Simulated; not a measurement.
Effect of the nuclear size on the berkelium ion Bk+, [Rn] 5f9 7s1. Method: Dirac Kohn-Sham, BLYP, spin-unpolarised, spherical densities, finite nucleus; open shells are shared between the two j in proportion to 2j + 1; Fermi nuclear charge, rms radius 5.82 fm; computed with a radial shooting solver on a logarithmic mesh with Libxc functionals. The rms radius is varied about that value; shifts are against it.

rms radius (fm)  total energy shift (eV)  density at nucleus (e/bohr^3)  1s1/2 shift (meV)  2s1/2 shift (meV)  6s1/2 shift (meV)  6p1/2 shift (meV)  7s1/2 shift (meV)  5f7/2 shift (meV)  7p1/2 (empty) shift (meV)
4.6929                              -211                      1.085e+07             -80400             -14300              -48.2              -1.56              -4.39               4.75                      0.524
5.5885                             -44.0                      9.701e+06             -16700              -2980              -10.0             -0.327             -0.913              0.990                      0.109
5.8153                                 0                      9.456e+06              0.000              0.000              0.000              0.000              0.000              0.000                      0.000
6.2631                              88.7                      9.015e+06              33800               6010               20.2              0.664               1.84              -2.00                     -0.219
6.8388                               206                      8.518e+06              78400              14000               47.0               1.55               4.27              -4.64                     -0.508

Slopes of the eigenvalues against <r^2> in GHz/fm^2, as finite differences over the two radii next to the reference (eigenvalue slopes, not the field-shift constants of lines): 1s1/2 1530000, 2s1/2 272000, 6s1/2 915, 6p1/2 30.0, 7s1/2 83.3, 5f7/2 -90.3, 7p1/2 (empty) -9.92.

Run times: 5 timed runs behind this took 0.16 to 0.18 s of wall time each (median 0.17 s), on one thread (processor not recorded).
